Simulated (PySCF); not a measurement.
PySCF was given this input:
```python
from pyscf import gto, scf, dft

mol = gto.M(
    atom='''
C     1.62216522   -0.45922490   -0.84338670
Si    0.38337537   -1.73916323   -0.31350314
C    -1.39476091   -1.20510418   -0.39493616
Si   -1.70957620    0.42269355    0.65805185
C    -0.40501302    1.68179612    0.07252196
Si    1.43455159    1.20002109    0.19069345
H     1.48411146   -0.19569501   -1.89219992
H     2.65054294   -0.80756342   -0.74599574
H     0.78599762   -2.98280475    0.32664587
H    -1.68606132   -0.97946169   -1.42097005
H    -2.07939048   -1.97695212   -0.04291549
H    -1.48520936    0.03871938    2.05370406
H    -3.08123531    0.84201252    0.38307377
H    -0.62797222    1.96414769   -0.95780627
H    -0.54359001    2.59192526    0.65401293
H     1.80297095    0.85166124    1.56493299
H     2.32857740    2.17948881   -0.42106704
''',
    basis='sto-3g',
    charge=1,
    verbose=3,
)

mf = dft.RKS(mol)
mf.xc = 'lda,vwn'
mf.kernel()
```

What is the computed HOMO energy (SVWN5/STO-3G run with PySCF)?

-9.84 eV

Predict the nuclear repulsion energy from SVWN5/STO-3G.

432.2016 Eh

Give the number of basis functions at the level SVWN5/STO-3G.

53

Estimate the Mulliken (on the basis functions themselves) charges in atom order that SVWN5/STO-3G returns for this input.

C1 -0.46, Si2 0.76, C3 -0.46, Si4 0.54, C5 -0.47, Si6 0.54, H7 0.14, H8 0.13, H9 0.01, H10 0.14, H11 0.13, H12 -0.06, H13 -0.04, H14 0.11, H15 0.12, H16 -0.06, H17 -0.04

What HOMO-LUMO gap does SVWN5/STO-3G give?

3.40 eV
